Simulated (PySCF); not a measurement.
# Computed properties of C4H9ClSi, SMILES C([C@@H]1C[C@@H]1Cl)[SiH3]

C₄H₉ClSi, SMILES [SiH3]C[C@@H]1C[C@@H]1Cl. Geometry: B3LYP-D3(BJ)/def2-SVP. The structure was generated by enumeration; whether it is a known compound was not checked. One conformer was computed; it need not be the lowest. All values are computed for the isolated molecule unless a solvent is named; none is compared with measurement here.

**Structure.** All 39 harmonic modes at B3LYP-D3(BJ)/def2-SVP (PySCF) are real, so it is a minimum. With heavy atoms numbered as in [SiH3:1][CH2:2][C@@H:3]1[CH2:4][C@@H:5]1[Cl:6], the shortest bond between them is C4–C5 at 1.500 Å and the longest Si1–C2 at 1.893 Å.

**Vibrations.** The strongest infrared lines (harmonic, unscaled, degenerate partners summed) lie at 935 cm⁻¹ (260 km/mol, H 88 %, Si 9 %), 2220 cm⁻¹ (122 km/mol, H 96 %), 2212 cm⁻¹ (104 km/mol, H 97 %). The softest mode is at 60 cm⁻¹ and the zero-point energy is 72.2 kcal/mol.

**Electronic structure.** HF/def2-TZVP (PySCF) places the frontier levels at -10.61 and 3.35 eV, a gap of 13.96 eV, and gives a dipole moment of 1.65 D and a mean polarisability of 79.9 bohr³. PBE/def2-TZVP (PySCF) at the same geometry gives -6.40 and -0.45 eV, so its gap is 8.01 eV narrower. An orbital gap is neither the optical nor the fundamental gap.

**Excitations.** TDA-CAM-B3LYP/def2-SVPD (PySCF) has S1 at 6.87 eV (181 nm, f = 0.003, weak); the most intense of the 6 singlets computed lies at 7.49 eV (f = 0.02). T1 (TDA) is at 6.19 eV, 0.68 eV under S1. TDA-PBE/def2-SVPD (PySCF) puts S1 at 6.08 eV. No vertical singlet excitation falls in the visible range (under 3.1 eV).

**NMR.** GIAO shifts at B3LYP/pcSseg-1 (PySCF) (non-relativistic, atoms alike by connectivity averaged): ¹³C from 11.9 to 48.4 ppm against TMS; ¹H from 0.9 to 4.1 ppm against TMS; ²⁹Si at -67.2 ppm against TMS. Without spin–orbit terms, shifts of atoms bonded to Cl or Br come out too high.

**Solvation.** SMD-B3LYP/6-31G* (PySCF) gives -0.1 kcal/mol in water, -5.3 kcal/mol in diethylether, -5.2 kcal/mol in methanol (1 M in both phases, gas-phase geometry).
